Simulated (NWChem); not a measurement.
System: C$_{2}$HCl$_{2}$ cation

The following NWChem deck was run.

```
start job
memory heap 200 mb stack 900 mb global 1100 mb
charge 1
geometry units angstroms noautosym nocenter noautoz
  Cl    -0.260444    -2.080120     0.000000
  C      0.242298    -0.602786     0.000000
  C      0.678684     0.621104     0.000000
  Cl    -0.324744     1.980280     0.000000
  H      1.778086     0.755737     0.000000
end
basis spherical
  Cl library 6-31g*
  C library 6-31g*
  H library 6-31g*
end
dft
  xc pbe0
  iterations 150
end
cosmo
  do_cosmo_smd true
  solvent etoac
end
task dft energy
```

Excerpt of the output:

```
             Northwest Computational Chemistry Package (NWChem) 7.3.0
             --------------------------------------------------------

                             Geometry "geometry" -> ""
                             -------------------------

 Output coordinates in angstroms (scale by  1.889725989 to convert to a.u.)

  No.       Tag          Charge          X              Y              Z
 ---- ---------------- ---------- -------------- -------------- --------------
    1 Cl                  17.0000    -0.26044400    -2.08012000     0.00000000
    2 C                    6.0000     0.24229800    -0.60278600     0.00000000
    3 C                    6.0000     0.67868400     0.62110400     0.00000000
    4 Cl                  17.0000    -0.32474400     1.98028000     0.00000000
    5 H                    1.0000     1.77808600     0.75573700     0.00000000

 Effective nuclear repulsion energy (a.u.)     168.8299882139

                                 NWChem DFT Module
                                 -----------------

 Summary of "ao basis" -> "ao basis" (spherical)
 ------------------------------------------------------------------------------
       Tag                 Description            Shells   Functions and Types
 ---------------- ------------------------------  ------  ---------------------
 Cl                          6-31g*                  8       18   4s3p1d
 C                           6-31g*                  6       14   3s2p1d
 H                           6-31g*                  2        2   2s

 in cosmo_initialize ...
 calling solv_data for solv:etoac

 solvent parameters
 solvname_short: etoac
 solvname_long:  ethyl acetate
 dielec:        5.9867
 dielecinf:     1.8832
 nonaqueous SMD model solvent descriptors
 dielec:        5.9867
 sola:          0.0000
 solb:          0.4500
 solc:          0.0000
 solg:         33.6700
 solh:          0.0000
 soln:          1.3723

          ---------------
          -cosmo- solvent
          ---------------
 Cosmo: York-Karplus, doi: 10.1021/jp992097l
 dielectric constant -eps-     =   5.99
 screen = (eps-1)/(eps    )    =   0.83296
 surface charge correction     = lagrangian

   van der Waals surface
 --------------------------

 ---------- ATOMIC COORDINATES (A.U.) ------------ VDWR(ANG.) --
     1   -0.49216780   -3.93085682    0.00000000     2.380
     2    0.45787683   -1.13910037    0.00000000     1.850
     3    1.28252679    1.17371637    0.00000000     1.850
     4   -0.61367718    3.74218658    0.00000000     2.380
     5    3.36009532    1.42813585    0.00000000     1.200
 number of segments per atom =        128
 number of   points per atom =        128
 atom (   nspa,  nppa )
 ----------------------
    1 (    106,     0 )       0
    2 (     32,     0 )       0
    3 (     36,     0 )       0
    4 (    102,     0 )       0
    5 (     56,     0 )       0
 number of -cosmo- surface points =      332
 molecular surface =    134.244 angstrom**2
 molecular volume  =    117.234 angstrom**3
 -lineq- algorithm             =   0
 -bem- low  level              =   3
 -bem- from -octahedral-
 gaussian surface charge width =   4.50000
 degree of switching           =   1.00000
 switching function tolerance  =   0.00010
 atomic radii =
 --------------
    1 17.000  2.380
    2  6.000  1.850
    3  6.000  1.850
    4 17.000  2.380
    5  1.000  1.200
 ...... end of -cosmo- initialization ......

 nat:                     5
 ixmem:                  1509
 calling mnsol_interface()
 G(SMD-CDS) energy (kcal/mol)  =    -0.733
 SMD-CDS SASA (angstrom**2)    =   121.964

            General Information
            -------------------
          SCF calculation type: DFT
          Wavefunction type:  closed shell.
          No. of atoms     :     5
          No. of electrons :    46
           Alpha electrons :    23
            Beta electrons :    23
          Charge           :     1
          Spin multiplicity:     1
          Use of symmetry is: off; symmetry adaption is: off
          Maximum number of iterations: 150
          AO basis - number of functions:    66
                     number of shells:    30
          Convergence on energy requested:  1.00D-06
          Convergence on density requested:  1.00D-05
          Convergence on gradient requested:  5.00D-04

[...]

                                COSMO-SMD solvation results
                                ---------------------------

             internal energy in gas <Psi(g)|H|Psi(g)> =      -996.346795389549
         internal energy in solvent <Psi(s)|H|Psi(s)> =      -996.345056740703
                               delta internal energy  =         0.001738648846 (    1.09 kcal/mol)
   total free energy in solvent <Psi(s)|H+V/2|Psi(s)> =      -996.427430845743
 polarization energy contribution <Psi(s)|V/2|Psi(s)> =        -0.082374105040 (  -51.69 kcal/mol)
    total free energy in solvent including G(SMD-CDS) =      -996.428599425067
                       G(SMD-CDS) energy contribution =        -0.001168579324 (   -0.73 kcal/mol)
     1 M fixed-concentration free energy of solvation =        -0.081804035518 (  -51.33 kcal/mol)

                       DFT Final Molecular Orbital Analysis
                       ------------------------------------

 Vector   21  Occ=2.000000D+00  E=-4.642369D-01
              MO Center= -5.9D-02,  7.7D-01, -5.0D-09, r^2= 3.6D+00
   Bfn.  Coefficient  Atom+Function         Bfn.  Coefficient  Atom+Function
  ----- ------------  ---------------      ----- ------------  ---------------
    55      0.546264  4 Cl pz                 9     -0.368093  1 Cl pz
    37      0.277581  3 C  pz                59      0.238325  4 Cl pz
    51     -0.212336  4 Cl pz                41      0.179126  3 C  pz
    13     -0.160448  1 Cl pz                 5      0.139024  1 Cl pz
    23      0.086216  2 C  pz                61     -0.030125  4 Cl d -1

 Vector   22  Occ=2.000000D+00  E=-4.090847D-01
              MO Center= -1.9D-01,  1.8D+00,  3.6D-11, r^2= 1.5D+00
   Bfn.  Coefficient  Atom+Function         Bfn.  Coefficient  Atom+Function
  ----- ------------  ---------------      ----- ------------  ---------------
    53      0.612383  4 Cl px                54      0.407177  4 Cl py
    57      0.289119  4 Cl px                49     -0.235434  4 Cl px
    58      0.211593  4 Cl py                24      0.178745  2 C  s
    50     -0.156720  4 Cl py                66     -0.119190  5 H  s
    65     -0.116134  5 H  s                 35     -0.113298  3 C  px

 Vector   23  Occ=2.000000D+00  E=-3.635754D-01
              MO Center=  3.6D-03,  2.9D-01, -3.5D-09, r^2= 3.6D+00
   Bfn.  Coefficient  Atom+Function         Bfn.  Coefficient  Atom+Function
  ----- ------------  ---------------      ----- ------------  ---------------
    55      0.487546  4 Cl pz                23     -0.364548  2 C  pz
     9      0.360060  1 Cl pz                37     -0.270550  3 C  pz
    59      0.267518  4 Cl pz                27     -0.238211  2 C  pz
    13      0.209473  1 Cl pz                51     -0.185924  4 Cl pz
    41     -0.159105  3 C  pz                 5     -0.133620  1 Cl pz

 Vector   24  Occ=0.000000D+00  E=-2.269134D-01
              MO Center=  1.7D-01, -6.0D-01, -1.8D-10, r^2= 2.6D+00
   Bfn.  Coefficient  Atom+Function         Bfn.  Coefficient  Atom+Function
  ----- ------------  ---------------      ----- ------------  ---------------
    21      0.536518  2 C  px                25      0.434296  2 C  px
     7     -0.359955  1 Cl px                11     -0.272636  1 Cl px
    54     -0.252065  4 Cl py                26     -0.215670  2 C  py
    22     -0.168649  2 C  py                58     -0.149236  4 Cl py
    66     -0.134561  5 H  s                  3      0.131934  1 Cl px

 Vector   25  Occ=0.000000D+00  E=-9.535087D-02
              MO Center=  3.6D-01,  3.9D-02, -4.0D-09, r^2= 2.6D+00
   Bfn.  Coefficient  Atom+Function         Bfn.  Coefficient  Atom+Function
  ----- ------------  ---------------      ----- ------------  ---------------
    41     -0.618198  3 C  pz                27      0.565928  2 C  pz
    37     -0.475032  3 C  pz                23      0.453335  2 C  pz
    13     -0.238689  1 Cl pz                 9     -0.213055  1 Cl pz
    59      0.210805  4 Cl pz                55      0.202553  4 Cl pz
    15      0.097724  1 Cl d -1               5      0.076921  1 Cl pz

 Vector   26  Occ=0.000000D+00  E=-5.283206D-02
              MO Center= -1.2D-01, -1.2D+00,  4.8D-09, r^2= 3.5D+00
   Bfn.  Coefficient  Atom+Function         Bfn.  Coefficient  Atom+Function
  ----- ------------  ---------------      ----- ------------  ---------------
    24      1.467948  2 C  s                 12     -0.889417  1 Cl py
    10     -0.791872  1 Cl s                 38     -0.657313  3 C  s
     8     -0.489468  1 Cl py                26     -0.432944  2 C  py
    58     -0.318636  4 Cl py                56      0.316932  4 Cl s
     6     -0.288569  1 Cl s                 11     -0.262319  1 Cl px

     Multipole analysis of the density
     ---------------------------------

     L   x y z        total         alpha         beta         nuclear
     -   - - -        -----         -----         ----         -------
     0   0 0 0      1.000000    -23.000000    -23.000000     47.000000

     1   1 0 0      0.670200      2.833524      2.833524     -4.996847
     1   0 1 0     -1.252275      0.159644      0.159644     -1.571562
     1   0 0 1     -0.000000     -0.000000     -0.000000      0.000000

     2   2 0 0    -20.639978    -26.788733    -26.788733     32.937487
     2   1 1 0      1.479885     -1.534905     -1.534905      4.549696
     2   1 0 1      0.000000      0.000000      0.000000      0.000000
     2   0 2 0    -14.057448   -266.446553   -266.446553    518.835659
     2   0 1 1      0.000000      0.000000      0.000000      0.000000
     2   0 0 2    -25.683791    -12.841895    -12.841895      0.000000
```

Level: PBE0/6-31G* (spherical d), SMD on the gas-phase geometry. Structure relaxed at the PBE0/def2-SVP level. Solvent: ethyl acetate.
